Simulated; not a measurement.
`C#COCC` + `BN[SiH3]` → `BN([SiH3])CC` + `C#CO`  (substitution at a C–O bond)

Isolated molecules relaxed with PBE0-D4/def2-TZVP; ΔE leaves out vibrations. CCSD(T)/CBS adds triple-zeta CCSD(T) − MP2 to the extrapolated MP2 energy (def2 sets, frozen cores). This one scheme is used for every species. DFT in def2-TZVPP. Each species was taken in one conformer, which may not be the lowest.

Task: Is it downhill or uphill in electronic energy at CCSD(T)/CBS, and by how much? (Estimate.)

Result: the program gave: Nearly level: ΔE = -0.4 kJ/mol.

Task: What do these levels give: revPBE-D4, r2SCAN-D4, CAM-B3LYP-D4, ωB97X-V, revPBE, CCSD(T)/def2-TZVPP? (Estimate.)

Result: the program gave: revPBE-D4 -3.6, r2SCAN-D4 5.2, CAM-B3LYP-D4 6.4, ωB97X-V 4.1, revPBE 10.4, CCSD(T)/def2-TZVPP 0.0 kJ/mol.

Task: What do rigid-rotor, harmonic-oscillator terms from PBE0-D4/def2-TZVP frequencies (298.15 K, 1 bar) make of the CCSD(T)/CBS value? (Estimate.)

Result: The calculation gave: ΔZPE = -1.5 kJ/mol, ΔH = -1.5 kJ/mol, ΔS = -10 J/(mol·K), ΔG = +1.4 kJ/mol.

Largest T1 diagnostic among the species: 0.013.

Leaving LDA and LC-ωPBE aside and taking each functional with its dispersion term where it has one, the values, not all of them listed here, spread over 12.3 kJ/mol, from revPBE-D4 to B2PLYP. LDA lies −10.2 kJ/mol from PBE without D4. In def2-TZVPP, CCSD(T) changes the Hartree–Fock value by −20.8 kJ/mol (the triples alone add −2.0 kJ/mol) and MP2 changes it by −23.1 kJ/mol. The D4 term adds −9.5 kJ/mol with B3LYP and −5.3 kJ/mol with PBE0; it sums over pairs of atoms, weighted by their polarisabilities, and B3LYP, whose exchange is more repulsive, gets the larger term.

B3LYP here is the variant with VWN-RPA as its local correlation; programs differ in this.

Wall times of runs on species here (5 to 15 atoms): LC-wPBE/def2-TZVPP single point (3 runs), 0.55 to 2 s each; PBE-D4/def2-TZVPP single point (4 runs), 0.5 to 6 s each; CAM-B3LYP-D4/def2-TZVPP single point (4 runs), 0.55 to 8 s each; B3LYP-D4/def2-TZVPP single point (4 runs), 0.65 to 12 s each; PBE0-D4/def2-TZVP relaxation (4 runs), 3.5 to 71 s each; CCSD(T)/def2-TZVPP single point (4 runs), 2.7 s to 24 min each. They ran on 4 threads of Arm Neoverse N1 or Arm Neoverse V2. The hosts were shared, and the program was a development build.
